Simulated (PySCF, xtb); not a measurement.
C6H4N2O2, SMILES c1coc(-c2nnco2)c1.

GFN2-xTB in xtb at its own geometry gives an orbital gap of 3.18 eV and a dipole moment of 4.25 D.

Geometry: PBE0-D3(BJ)/def2-SVP. Other conformers were not sampled.

### Question
What does PBE/def2-SVP run with PySCF give? (An estimate is asked for; the answer gives what the named calculation found.)

### Answer
gap 3.61 eV (levels -5.78 and -2.17 eV), dipole 4.01 D.
